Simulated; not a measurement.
Isolated molecules relaxed with PBE0-D4/def2-TZVP; ΔE leaves out vibrations. CCSD(T)/CBS is the MP2 limit (def2-TZVPP, def2-QZVPP) plus CCSD(T) − MP2 in def2-TZVPP, frozen cores. DFT in def2-TZVPP. For Ge outer-core shells are correlated without core-valence functions, which leaves a few kJ/mol of doubt a bond. Scalar relativity is left out up to krypton. One conformer a species, not always the lowest.

Reaction (cleavage of the Ge–B bond): `CN[BH][GeH3]` + `OC(O)=S` → `OC(=S)[O][GeH3]` + `BNC`

(1) Is it downhill or uphill in electronic energy at CCSD(T)/CBS, and by how much? (Best estimate.)

(2) What do these levels give: PBE-D4, PBE, MP2/def2-TZVPP, CCSD(T)/def2-TZVPP, SCS-MP2/def2-QZVPP, MP2/CBS(def2)? (Estimate.)

Largest T1 diagnostic among the species: 0.016.

Answers

(1) Computed: Downhill: ΔE = -35.9 kJ/mol.

(2) The program gave: PBE-D4 -24.7, PBE -24.5, MP2/def2-TZVPP -43.8, CCSD(T)/def2-TZVPP -39.5, SCS-MP2/def2-QZVPP -48.4, MP2/CBS(def2) -40.2 kJ/mol.

In def2-TZVPP, CCSD(T) changes the Hartree–Fock value by +23.7 kJ/mol (the triples alone add +1.5 kJ/mol) and MP2 changes it by +19.4 kJ/mol.

Wall-clock times of runs on species here (6 to 12 atoms): PBE-D4/def2-TZVPP single point (4 runs), 0.9 to 3.8 s each; CCSD(T)/def2-TZVPP single point (4 runs), 10 s to 3.4 min each. They ran on 2 to 4 threads of various Arm Neoverse and Intel Xeon processors. The hosts were shared, and the program was a development build.
